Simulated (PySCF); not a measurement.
Choosing a molecule for a target property.

All species are isolated and taken at one optimised geometry, non-relativistic unless stated; the electronic structure was computed with PySCF and density fitting.

Dipoles, sizes and rotational constants follow the conformer. The torsions of the flexible species, by atom-mapped SMILES:
- `[CH3:1][SiH2:2][CH2:3]/[CH:4]=[CH:5]/[SiH2:6][SiH3:7]`: C1–Si2–C3–C4 -57°, Si2–C3–C4–C5 104°, C4–C5–Si6–Si7 111°
- `[CH3:1][CH2:2][C:3]([CH3:4])([CH3:5])[C:6](=[O:7])[O:8][CH3:9]`: C1–C2–C3–C4 61°, C2–C3–C6–O7 124°, C3–C6–O8–C9 -179°
- `[CH:1]#[C:2][c:3]1[cH:4][cH:5][cH:6][cH:7][c:8]1[C:9]([F:10])([F:11])[F:12]`: C7–C8–C9–F10 0°
- `[CH3:1][CH2:2][O:3][CH2:4][CH2:5][C@@H:6]1[CH2:7][C@H:8]1[F:9]`: C1–C2–O3–C4 -179°, C2–O3–C4–C5 -177°, O3–C4–C5–C6 68°, C4–C5–C6–C7 159°
- `[CH3:1][Si@@H:2]1[CH:3]=[CH:4][O:5][C@H:6]1[CH:7]([F:8])[F:9]`: O5–C6–C7–F8 -169°

Problem. Wanted: HOMO–LUMO gap above 8.6 eV (PBE0/pcSseg-1) and dipole moment above 1.4 D (PBE0/pcSseg-1), at GFN2-xTB geometries. Which candidate meets both?
A. `CCC(C)(C)C(=O)OC`
B. `C[SiH2]C/C=C/[SiH2][SiH3]`
C. `C#CC1=CC=CC=C1C(F)(F)F`
D. `CCOCC[C@@H]1C[C@H]1F`

Solution. D. Computed values:
| species | HOMO–LUMO gap | dipole moment |
| --- | --- | --- |
| C#CC1=CC=CC=C1C(F)(F)F | 5.72 eV | 2.94 D |
| C[SiH2]C/C=C/[SiH2][SiH3] | 6.71 eV | 0.98 D |
| CCC(C)(C)C(=O)OC | 8.21 eV | 1.85 D |
| CCOCC[C@@H]1C[C@H]1F | 8.91 eV | 2.14 D |

Problem. Wanted: smallest rotational constant above 0.8 GHz (GFN2-xTB) and HOMO energy below -7.2 eV (PBE0/pcSseg-1), at GFN2-xTB geometries. Which candidate meets both?
A. `C[Si@@H]1C=CO[C@H]1C(F)F`
B. `CCC(C)(C)C(=O)OC`
C. `C[SiH2]C/C=C/[SiH2][SiH3]`
D. `C#Cc1ccccc1C(F)(F)F`

Solution. B. Computed values:
```csv
species,smallest rotational constant,HOMO energy
C[SiH2]C/C=C/[SiH2][SiH3],0.503 GHz,-7.13 eV
C#Cc1ccccc1C(F)(F)F,0.611 GHz,-7.34 eV
C[Si@@H]1C=CO[C@H]1C(F)F,0.908 GHz,-6.89 eV
CCC(C)(C)C(=O)OC,1.154 GHz,-7.75 eV
```

Timing: 5 timed runs behind this (PBE0/pcSseg-1 NMR shielding; inputs of 17 to 23 atoms) took 36 s to 1.7 min of wall time each (median 46 s), on one thread of various AMD EPYC and Arm Neoverse processors (where recorded). Some hosts were shared with other jobs.
